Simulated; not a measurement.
Consider the formal exchange of groups at a B–Se bond: `B[Se]C=O` + `O/C=C/[SiH3]` → `B[SiH2]/C=C/O` + `O=C[SeH]`.

Program: an electronic-structure code. Geometries: PBE0-D4/def2-TZVP. ΔE: electronic, gas phase. CCSD(T)/CBS adds triple-zeta CCSD(T) − MP2 to the extrapolated MP2 energy (def2 sets, frozen cores). Double bonds are as drawn, so ΔE can hold a change between cis and trans. Functionals use def2-TZVPP. For Se outer-core shells are correlated without core-valence functions, which leaves a few kJ/mol of doubt a bond. Scalar relativity is left out up to krypton. One conformer a species, not always the lowest.

```csv
species,PBE energy (Eh)
`B[Se]C=O`,-2541.05671
`O/C=C/[SiH3]`,-444.24312
`B[SiH2]/C=C/O`,-469.62592
`O=C[SeH]`,-2515.63746
```

Q: Work out ΔE.

A: ΔE = (-469.62592) + (-2515.63746) − (-2541.05671) − (-444.24312) = 0.03645 Eh = +22.9 kcal/mol. CCSD(T)/CBS gives +31.1 kcal/mol.

Largest T1 diagnostic among the species: 0.016.

From PBE to PBE0 (25 % exact exchange), in def2-TZVPP and without D4, ΔE moves by +2.2 kcal/mol. In def2-TZVPP, CCSD(T) changes the Hartree–Fock value by −14.1 kcal/mol (the triples alone add −2.0 kcal/mol) and MP2 changes it by −15.9 kcal/mol.

Wall times of runs on species here (5 to 12 atoms): PBE0-D4/def2-TZVPP single point (4 runs), 1.2 to 4.1 s each; CCSD(T)/def2-TZVPP single point (4 runs), 28 s to 2 min each. They ran on 2 to 4 threads of various AMD EPYC and Arm Neoverse processors. The hosts were shared, and the program was a development build.
